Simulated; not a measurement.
Consider the ligand exchange at a B–C bond: `CBC[SiH2]C` + NH₃ → `CBN` + `C[SiH2]C`.

Computed with an electronic-structure code on PBE0-D4/def2-TZVP structures; ΔE is electronic, products minus reactants. CCSD(T)/CBS adds triple-zeta CCSD(T) − MP2 to the extrapolated MP2 energy (def2 sets, frozen cores). This one scheme is used for every species. Each species was taken in one conformer, which may not be the lowest.

```csv
species,CCSD(T)/CBS(def2) energy (Eh)
`CBC[SiH2]C`,-434.67555
NH₃,-56.50880
`CBN`,-121.21267
`C[SiH2]C`,-370.01595
```

Question: Work out ΔE.

Answer: ΔE = (-121.21267) + (-370.01595) − (-434.67555) − (-56.50880) = -0.04427 Eh = -116.2 kJ/mol.

Largest T1 diagnostic among the species: 0.011.

The D4 term adds +6.9 kJ/mol with B3LYP and +4.1 kJ/mol with PBE0; it sums over pairs of atoms, weighted by their polarisabilities, and B3LYP, whose exchange is more repulsive, gets the larger term. In def2-TZVPP, CCSD(T) changes the Hartree–Fock value by +10.0 kJ/mol (the triples alone add +1.2 kJ/mol) and MP2 changes it by +10.8 kJ/mol.

B3LYP here is the variant with VWN-RPA as its local correlation; programs differ in this.

Wall times of runs on species here (4 to 16 atoms): PBE0-D4/def2-TZVPP single point (4 runs), 0.46 to 3.1 s each on 2 to 4 threads; PBE0-D4/def2-TZVP vibrational analysis (3 runs), 7.5 to 87 s each on 2 threads. The processor was AMD EPYC 7R13 (where recorded). Some hosts were shared, so the times are rough. The program was a development build.
